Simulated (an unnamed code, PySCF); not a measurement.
Pair of molecules: CH2O (SMILES C=O) (first 4 atoms) with CH6Si (SMILES C[SiH3]); geometry from B3LYP-D3(BJ)/def2-TZVP.
(charge 0, multiplicity 1):
```json
[
 {"atom": "C", "x (Å)": "0.1719", "y (Å)": "0.2339", "z (Å)": "-0.2802"},
 {"atom": "O", "x (Å)": "-0.8160", "y (Å)": "-0.0347", "z (Å)": "0.3457"},
 {"atom": "H", "x (Å)": "1.1505", "y (Å)": "0.3876", "z (Å)": "0.2113"},
 {"atom": "H", "x (Å)": "0.1531", "y (Å)": "0.3413", "z (Å)": "-1.3812"},
 {"atom": "C", "x (Å)": "-1.4140", "y (Å)": "-0.5214", "z (Å)": "3.7208"},
 {"atom": "Si", "x (Å)": "0.3757", "y (Å)": "-0.0537", "z (Å)": "3.4332"},
 {"atom": "H", "x (Å)": "-1.4877", "y (Å)": "-1.5030", "z (Å)": "4.1928"},
 {"atom": "H", "x (Å)": "-1.9488", "y (Å)": "-0.5516", "z (Å)": "2.7717"},
 {"atom": "H", "x (Å)": "-1.9046", "y (Å)": "0.2034", "z (Å)": "4.3733"},
 {"atom": "H", "x (Å)": "1.1137", "y (Å)": "-0.0086", "z (Å)": "4.7222"},
 {"atom": "H", "x (Å)": "0.4966", "y (Å)": "1.2841", "z (Å)": "2.8037"},
 {"atom": "H", "x (Å)": "1.0638", "y (Å)": "-1.0376", "z (Å)": "2.5615"}
]
```

Interaction energies are E(AB) − E(A) − E(B) at the monomers' geometry in the complex; basis-set methods are counterpoise corrected.

Correlated levels freeze the cores. CBS: X⁻³ extrapolation of the correlation energy, Hartree–Fock from the larger set.

Codes used: unnamed code (Gaussian basis) for Hartree–Fock, density functionals and correlated methods; PySCF for the dispersion terms. Each number belongs to the level named beside it.

PBE/def2-TZVPPD gives -57.0 meV for the interaction energy.

Problem. Predict the shift from PBE, with its sign, for: PBE-D3(BJ)/def2-TZVPPD, r2SCAN/def2-TZVPPD, B3LYP/def2-TZVPPD, wB97M-V/def2-TZVPPD, B2PLYP/def2-TZVPPD, MP2/CBS(aug-cc-pV(D+d)Z, aug-cc-pV(T+d)Z), MP2/CBS(aug-cc-pV(D+d)Z, aug-cc-pV(T+d)Z) + ΔCCSD(T)/aug-cc-pV(D+d)Z.

Solution. PBE-D3(BJ)/def2-TZVPPD -56.1; r2SCAN/def2-TZVPPD -34.2; B3LYP/def2-TZVPPD 34.3; wB97M-V/def2-TZVPPD -59.0; B2PLYP/def2-TZVPPD -1.5; MP2/CBS(aug-cc-pV(D+d)Z, aug-cc-pV(T+d)Z) -56.3; MP2/CBS(aug-cc-pV(D+d)Z, aug-cc-pV(T+d)Z) + ΔCCSD(T)/aug-cc-pV(D+d)Z -56.0 meV. 1 of 7 lie above PBE; the widest gap is to wB97M-V/def2-TZVPPD.

The unnamed code is a program for electronic structure.
